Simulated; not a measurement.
CH₄GeO₂, singlet: a pair in one relaxed arrangement.

in.yaml

```yaml
crystal:
  periodic: [false, false, false]
  atoms:
    - {symbol: O, position_ang: [0.453264, -0.962492, -2.012310]}
    - {symbol: C, position_ang: [-0.206720, -0.094200, -2.399318]}
    - {symbol: O, position_ang: [-0.865641, 0.773414, -2.786811]}
    - {symbol: Ge, position_ang: [0.127034, 0.053398, 1.441725]}
    - {symbol: H, position_ang: [-0.141182, 0.683607, 2.814833]}
    - {symbol: H, position_ang: [0.248470, -1.468190, 1.583146]}
    - {symbol: H, position_ang: [1.425352, 0.625592, 0.858054]}
    - {symbol: H, position_ang: [-1.040577, 0.388771, 0.500579]}
basis:
  gaussian: {orbitals: "def2-TZVPPD.json"}
hamiltonian: {xc: {name: B3LYP}, dispersion: d4}
```

The basis file named in the input lies beside it (Basis Set Exchange, JSON).

Command:

```bash
dft run in.yaml --threads 4 --pin off --events-out ev --progress --plain --max-ram 9574MiB
```

Output of the program:

```
Functional definition: B3LYP
  name "B3LYP"
  cite "Stephens, Devlin, Chabalowski & Frisch, J. Phys. Chem. 98, 11623 (1994) doi:10.1021/j100096a001"
  cite "Becke, Phys. Rev. A 38, 3098 (1988) doi:10.1103/PhysRevA.38.3098"
  cite "Lee, Yang & Parr, Phys. Rev. B 37, 785 (1988) doi:10.1103/PhysRevB.37.785"
  cite "Vosko, Wilk & Nusair, Can. J. Phys. 58, 1200 (1980) doi:10.1139/p80-159"
  parameter a0 = 0.2
  parameter ax = 0.72
  parameter ac = 0.81
  exchange = (1 - a0 - ax)*slater_x + ax*b88_x + a0*exact_x
  correlation = (1 - ac)*vwn_rpa_c + ac*lyp_c
1192 factors; their error is unknown
mean field evaluation 1: about -61713.8125 eV, gradient 5.7e1 eV
mean field evaluation 2: about -61707.5423 eV, gradient 8.5e1 eV
mean field evaluation 4: about -61718.3021 eV, gradient 1.8e0 eV
mean field evaluation 8: about -61718.3069 eV, gradient 1.2e-1 eV
mean field evaluation 16: about -61718.5073 eV, gradient 4.6e-5 eV
mean field -61718.50729782 eV, -2268.1133088881 hartree, gradient 4.7e-5 eV, S^2 0.000000; 0 other end points of the search recorded, 0 dependent functions left out
reference -61718.50760224 eV, -2268.1133200752 hartree; 29, 29 occupied and 210, 210 virtual orbitals, 1192 factors
Total energy: -61718.67414769 eV, -2268.1194405077 hartree
```

Hardware: 4 CPU threads of an Arm Neoverse V1, shared host. Wall time about 2.7 s.
